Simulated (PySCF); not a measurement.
C₇H₁₃FO.
Cartesian coordinates in Å at the PBE0-D3(BJ)/def2-SVP level; atoms count from 1:
```xyz
22
C7H13FO angstrom
C     -1.4306   -0.8829    0.8193
C     -0.7204    0.0074   -0.2036
C     -1.7536    0.9099   -0.8811
C     -0.0498   -0.8701   -1.2633
C      0.3024    0.9194    0.5033
C      1.5121    0.2218    1.1093
C      2.6460    0.0279    0.1504
O      2.8527    0.5870   -0.8722
F      3.5149   -0.8867    0.6110
H     -1.9465   -0.2796    1.5835
H     -0.7306   -1.5574    1.3376
H     -2.1848   -1.5162    0.3264
H     -2.5349    0.3128   -1.3772
H     -2.2480    1.5684   -0.1489
H     -1.2812    1.5482   -1.6443
H      0.6579   -1.5879   -0.8175
H     -0.8058   -1.4617   -1.8032
H      0.5028   -0.2657   -1.9977
H     -0.2258    1.4714    1.2973
H      0.6677    1.6737   -0.2124
H      1.9367    0.8207    1.9345
H      1.2693   -0.7516    1.5621
```

Computed with PBE0-D3(BJ)/def2-SVP geometry optimisation, gas phase in PySCF 2.14.0.

Masses are those of the commonest isotopes; rigid-rotor values at the optimised geometry. The values belong to one conformer with, in the numbering `[CH3:1][C:2]([CH3:3])([CH3:4])[CH2:5][CH2:6][C:7](=[O:8])[F:9]`, C2–C5–C6–C7 87°, C5–C6–C7–O8 19°.

Q: What are A, B and C (GHz)?

A: Ia = 173.75, Ib = 558.86, Ic = 588.19 u·Å²; 505379 MHz·u·Å²/I gives 2909, 904.3 and 859.2 MHz, that is A = 2.9086, B = 0.9043, C = 0.8592 GHz.

Q: Classify the top.

A: A near-prolate asymmetric top. Ray's parameter κ = (2B − A − C)/(A − C) = -0.956; −1 is the prolate and +1 the oblate limit.

Q: What does the inertial defect say?

A: Not planar: Δ = Ic − Ia − Ib = -144.42 u·Å². For a rigid frame Δ = −2 Σ m c², so Σ m c² = 72.21 u·Å² lies off the ab plane: 21.99 from hydrogen and 50.21 from heavier atoms. The atom farthest from that plane is 2.13 Å away.

Q: Give the other two planar moments, Paa and Pbb, and the rms extents of the mass along the axes.

A: Paa = Σ m a² = (Ib + Ic − Ia)/2 = 486.65 and Pbb = Σ m b² = (Ia + Ic − Ib)/2 = 101.54 u·Å². With the mass M = 132.10 u, the rms extents √(P/M) along a, b and c are 1.92, 0.88, 0.74 Å.

Q: Predict some low-J microwave lines.

A: The dipole components are |μa| = 1.86 D, |μb| = 1.81 D, |μc| = 0.87 D. The squared components, which scale the intensities, stand as 1.00 : 0.94 : 0.22 (a : b : c). Some lines, for components of 0.1 D or more:

| type | branch | J(Ka,Kc) | MHz | lower level (cm⁻¹) |
| --- | --- | --- | --- | --- |
| b | R | 4(1,3) ← 3(2,2) | 1197 | 0.623 |
| a | R | 1(0,1) ← 0(0,0) | 1764 | 0.000 |
| c | Q | 2(1,2) ← 2(0,2) | 1960 | 0.176 |
| b | Q | 3(1,2) ← 3(0,3) | 2165 | 0.353 |
| a | R | 2(0,2) ← 1(0,1) | 3526 | 0.059 |
| a | R | 2(1,1) ← 1(1,0) | 3572 | 0.127 |
| b | R | 1(1,1) ← 0(0,0) | 3768 | 0.000 |
| c | R | 2(1,1) ← 1(0,1) | 5622 | 0.059 |
| b | Q | 3(2,2) ← 3(1,3) | 6216 | 0.416 |
| a | R | 4(3,1) ← 3(3,0) | 7056 | 0.961 |
| a | R | 4(2,2) ← 3(2,1) | 7061 | 0.624 |
| b | R | 4(1,4) ← 3(0,3) | 8857 | 0.353 |
| c | Q | 4(3,2) ← 4(2,2) | 10126 | 0.859 |
| b | Q | 4(3,1) ← 4(2,2) | 10126 | 0.859 |
| c | Q | 3(3,1) ← 3(2,1) | 10131 | 0.624 |
| b | Q | 4(4,1) ← 4(3,2) | 14187 | 1.197 |
| b | R | 4(4,0) ← 3(3,1) | 21242 | 0.961 |

No PBE0-D3(BJ)/def2-SVP frequencies stand behind this structure, so it isn't proved a minimum. No vibrational averaging or centrifugal distortion is included, and the geometry carries the error of its method. A rigid rotor knows nothing of internal rotation, which can split or shift real lines.

Time and hardware: the PBE0-D3(BJ)/def2-SVP geometry optimisation behind this (22 atoms in its input) needed 6.5 min (wall time) on one thread of Arm Neoverse V2, with a peak memory of 0.89 GiB. The host was shared with other jobs.
